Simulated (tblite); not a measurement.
Compound: C₆H₁₃AsSi.
Geometry (GFN2-xTB, Å), atoms numbered from 1 in this order:
```
atom  x, y, z in Å
C1    -3.7472    1.3929    0.2983
C2    -2.4129    1.0267   -0.1278
C3    -1.3107    0.7323   -0.4956
C4     0.0270    0.3251   -0.8787
C5     0.5720   -0.7574    0.0595
C6    -0.2871   -2.0148   -0.0061
As7    2.4651   -1.1780   -0.4648
Si8    3.4447    0.7215    0.4517
H9    -4.3622    1.6432   -0.5660
H10   -4.2092    0.5603    0.8293
H11   -3.7055    2.2552    0.9636
H12    0.6862    1.2036   -0.8571
H13    0.0088   -0.0601   -1.9068
H14    0.5530   -0.3703    1.0860
H15    0.0950   -2.7721    0.6803
H16   -1.3193   -1.7903    0.2628
H17   -0.2779   -2.4311   -1.0150
H18    2.7315   -1.9847    0.7828
H19    3.4059    1.8343   -0.5095
H20    4.8549    0.4848    0.7799
H21    2.7790    1.1960    1.6741
```

Level: GFN2-xTB in tblite, geometry and Hessian alike; calculated harmonic values, unscaled, isolated species. Against measured fundamentals such values can be off by several per cent, at times by over 20. Modes of hydrogen on arsenic and silicon can be 10 to 20 % off. One conformer, not necessarily the lowest. The optimisation stopped once no atom felt more than 0.01 eV/Å.

Lowest wavenumbers of the output (negative numbers stand for imaginary wavenumbers):
```
mode    cm-1
  1     -28.2
  2      39.0
  3      44.0
  4      78.4
  5      87.6
  6     114.5
  7     183.7
  8     217.9
```

Q: Is this structure a minimum?

A: Not by this Hessian. 1 mode is imaginary beyond 20i (28i cm⁻¹), so at this level the point lies at or near a first-order saddle. The curvature is small, so loose convergence or finite differences may be the whole cause.

Q: Which atoms move in the imaginary mode?

A: 28i: H10 (methyl hydrogen) 34 %, H9 (methyl hydrogen) 32 %, H11 (methyl hydrogen) 32 %. These are shares of the mass-weighted motion.

Q: What is the remedy?

A: Step along that mode in both directions, optimise again with tighter thresholds and repeat the frequencies. The zero-point energy of this point (100.1 kcal/mol) counts the 56 real modes alone, and thermal corrections from it aren't those of a minimum.

Time: 2.9 s wall. Hardware: one thread, Intel Xeon at 2.50 GHz (x86_64), shared host. This covers the Hessian and the dipole derivatives.
